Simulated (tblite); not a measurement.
Compound: C₂H₁₄GeSSi₃.
SMILES with atom numbers: `[CH3:1][S:2][Si@H:3]([CH3:4])[GeH2:5][SiH2:6][SiH3:7]` (hydrogens: H8, H9, H10 on C1; H11 on Si3; H12, H13, H14 on C4; H15, H16 on Ge5; H17, H18 on Si6; H19, H20, H21 on Si7)

Computed with GFN2-xTB (tblite), gas phase: L-BFGS steps from a force-field or distance-geometry start until the largest atomic force falls under 0.01 eV/Å.

Step 53: E = -592.8849 eV
```
atom  x, y, z in Å  |  force x, y, z in eV/Å
C1     -1.8774    2.6316   -1.1311    0.040  -0.031   0.013
S2     -0.3105    1.7136   -1.1546    0.012  -0.028   0.005
Si3    -1.0062   -0.3192   -1.0029   -0.036   0.006   0.034
C4     -2.0150   -0.5426    0.5997    0.011   0.003  -0.019
Ge5     0.9134   -1.6460   -0.8703    0.038   0.024   0.013
Si6     2.0870   -1.7279    1.1784   -0.012  -0.002  -0.029
Si7     2.5264    0.4058    1.9837   -0.002  -0.041  -0.009
H8     -2.4022    2.4264   -0.2037   -0.007   0.022  -0.004
H9     -2.4834    2.3453   -1.9860    0.019   0.012   0.021
H10    -1.6148    3.6831   -1.1884   -0.057  -0.009  -0.009
H11    -1.9178   -0.5154   -2.1372   -0.007   0.008  -0.029
H12    -2.9287    0.0467    0.6091    0.028  -0.014   0.008
H13    -1.4238   -0.2617    1.4701   -0.033   0.017  -0.013
H14    -2.2954   -1.5864    0.7174   -0.008   0.023  -0.004
H15     0.4863   -3.0172   -1.3591    0.010   0.002   0.010
H16     1.8400   -1.2594   -1.9999   -0.012  -0.021  -0.002
H17     3.2933   -2.5479    0.9930   -0.012   0.011   0.013
H18     1.2495   -2.5096    2.1056    0.025   0.012  -0.009
H19     1.2907    1.1521    2.2387   -0.002  -0.010  -0.001
H20     3.2529    0.3498    3.2549    0.006   0.018   0.006
H21     3.3267    1.1960    1.0478    0.000  -0.005   0.004
```

Step 54: E = -592.8855 eV
```
atom  x, y, z in Å  |  force x, y, z in eV/Å
C1     -1.8763    2.6282   -1.1290    0.038  -0.027   0.011
S2     -0.3096    1.7100   -1.1569    0.013  -0.009   0.005
Si3    -1.0084   -0.3205   -1.0036   -0.007  -0.008   0.008
C4     -2.0209   -0.5387    0.5951    0.003  -0.003  -0.002
Ge5     0.9127   -1.6478   -0.8694    0.012   0.016   0.003
Si6     2.0890   -1.7259    1.1780   -0.012   0.021  -0.042
Si7     2.5299    0.4062    1.9873   -0.005  -0.039  -0.013
H8     -2.3970    2.4252   -0.1986   -0.008   0.019  -0.011
H9     -2.4852    2.3396   -1.9813    0.019   0.015   0.029
H10    -1.6154    3.6800   -1.1893   -0.052  -0.012  -0.011
H11    -1.9178   -0.5171   -2.1395   -0.008   0.007  -0.031
H12    -2.9348    0.0492    0.6012    0.011  -0.001   0.002
H13    -1.4335   -0.2554    1.4665   -0.017   0.023   0.004
H14    -2.3010   -1.5817    0.7151   -0.013   0.000  -0.001
H15     0.4831   -3.0202   -1.3586    0.019   0.021   0.021
H16     1.8376   -1.2628   -2.0011   -0.012  -0.020   0.000
H17     3.2978   -2.5388    0.9880    0.004  -0.006   0.012
H18     1.2571   -2.5107    2.1055    0.013   0.000   0.004
H19     1.2962    1.1547    2.2452   -0.004  -0.012   0.001
H20     3.2578    0.3445    3.2575    0.006   0.020   0.007
H21     3.3298    1.1988    1.0533    0.002  -0.007   0.004
```

Step 55: E = -592.8859 eV
```
atom  x, y, z in Å  |  force x, y, z in eV/Å
C1     -1.8749    2.6255   -1.1272    0.025  -0.016   0.009
S2     -0.3091    1.7064   -1.1601    0.013   0.005   0.006
Si3    -1.0109   -0.3221   -1.0047    0.016  -0.017  -0.021
C4     -2.0259   -0.5359    0.5911   -0.005  -0.007   0.013
Ge5     0.9121   -1.6488   -0.8683   -0.016   0.009  -0.007
Si6     2.0908   -1.7239    1.1769   -0.007   0.026  -0.040
Si7     2.5331    0.4057    1.9905   -0.005  -0.025  -0.011
H8     -2.3927    2.4254   -0.1946   -0.007   0.011  -0.011
H9     -2.4873    2.3367   -1.9768    0.017   0.008   0.029
H10    -1.6163    3.6777   -1.1902   -0.037  -0.009  -0.012
H11    -1.9186   -0.5195   -2.1423   -0.004   0.007  -0.026
H12    -2.9397    0.0511    0.5941   -0.007   0.012  -0.004
H13    -1.4420   -0.2499    1.4633   -0.002   0.025   0.017
H14    -2.3062   -1.5781    0.7130   -0.016  -0.018   0.002
H15     0.4811   -3.0224   -1.3568    0.025   0.032   0.030
H16     1.8352   -1.2657   -2.0016   -0.008  -0.017  -0.003
H17     3.3019   -2.5316    0.9838    0.014  -0.015   0.010
H18     1.2643   -2.5116    2.1056    0.005  -0.006   0.010
H19     1.3009    1.1559    2.2512   -0.003  -0.015   0.001
H20     3.2623    0.3409    3.2600    0.003   0.019   0.004
H21     3.3330    1.2012    1.0585    0.001  -0.010   0.004
```

Step 56: E = -592.8863 eV
```
atom  x, y, z in Å  |  force x, y, z in eV/Å
C1     -1.8731    2.6231   -1.1253    0.006   0.000   0.007
S2     -0.3088    1.7029   -1.1638    0.013   0.014   0.008
Si3    -1.0135   -0.3243   -1.0065    0.025  -0.018  -0.041
C4     -2.0310   -0.5335    0.5871   -0.011  -0.008   0.022
Ge5     0.9111   -1.6495   -0.8674   -0.035   0.006  -0.014
Si6     2.0927   -1.7216    1.1750    0.000   0.015  -0.027
Si7     2.5367    0.4046    1.9938   -0.003  -0.006  -0.005
H8     -2.3886    2.4263   -0.1909   -0.003  -0.001  -0.004
H9     -2.4895    2.3349   -1.9719    0.012  -0.005   0.020
H10    -1.6176    3.6756   -1.1912   -0.016  -0.002  -0.011
H11    -1.9201   -0.5224   -2.1456    0.003   0.007  -0.018
H12    -2.9446    0.0530    0.5870   -0.020   0.020  -0.011
H13    -1.4504   -0.2443    1.4601    0.009   0.022   0.023
H14    -2.3117   -1.5750    0.7110   -0.016  -0.028   0.007
H15     0.4799   -3.0242   -1.3540    0.027   0.035   0.034
H16     1.8326   -1.2688   -2.0021   -0.003  -0.013  -0.008
H17     3.3063   -2.5248    0.9799    0.014  -0.018   0.007
H18     1.2716   -2.5125    2.1060    0.003  -0.005   0.008
H19     1.3054    1.1559    2.2573   -0.002  -0.017   0.001
H20     3.2673    0.3384    3.2629   -0.001   0.015  -0.003
H21     3.3364    1.2031    1.0640    0.000  -0.012   0.004
```

**Question.** Estimate the geometry and energy of step 57. (The exact step hangs on the optimiser's Hessian estimate; all steps are aligned on step 56, rigid shifts and turns removed.)

**Answer.** E = -592.8867 eV, largest force 0.048 eV/Å
```
atom  x, y, z in Å  |  force x, y, z in eV/Å
C1     -1.8714    2.6209   -1.1234   -0.012   0.014   0.005
S2     -0.3083    1.6998   -1.1669    0.011   0.017   0.010
Si3    -1.0156   -0.3266   -1.0090    0.016  -0.008  -0.040
C4     -2.0360   -0.5313    0.5837   -0.012  -0.007   0.020
Ge5     0.9098   -1.6500   -0.8670   -0.038   0.008  -0.016
Si6     2.0944   -1.7192    1.1728    0.009  -0.005  -0.010
Si7     2.5403    0.4033    1.9970   -0.001   0.012   0.002
H8     -2.3851    2.4274   -0.1875    0.001  -0.013   0.006
H9     -2.4913    2.3332   -1.9670    0.004  -0.020   0.007
H10    -1.6192    3.6738   -1.1923    0.005   0.007  -0.009
H11    -1.9219   -0.5250   -2.1491    0.010   0.007  -0.011
H12    -2.9497    0.0550    0.5805   -0.021   0.019  -0.016
H13    -1.4579   -0.2385    1.4573    0.012   0.013   0.020
H14    -2.3170   -1.5726    0.7091   -0.013  -0.024   0.013
H15     0.4795   -3.0253   -1.3506    0.024   0.026   0.033
H16     1.8302   -1.2720   -2.0029    0.000  -0.010  -0.011
H17     3.3108   -2.5188    0.9766    0.008  -0.017   0.003
H18     1.2783   -2.5132    2.1064    0.005   0.000  -0.001
H19     1.3095    1.1547    2.2626   -0.002  -0.017   0.002
H20     3.2722    0.3370    3.2658   -0.006   0.011  -0.009
H21     3.3396    1.2044    1.0691    0.000  -0.012   0.002
```

The energy changes by -0.0004 eV. The first-order estimate −F·Δx gives -0.0006 eV and the mean of the old and new forces, exact on a quadratic surface, -0.0004 eV. The step makes an angle of 80° with the force vector and moves no atom by more than 0.010 Å.

The cost below is that of the whole relaxation. Time: 7.2 s wall, 4.9 s CPU. Hardware: one thread of an Intel Xeon at 2.50 GHz, no GPU, shared host with 64 logical CPUs at a one-minute load of 58.
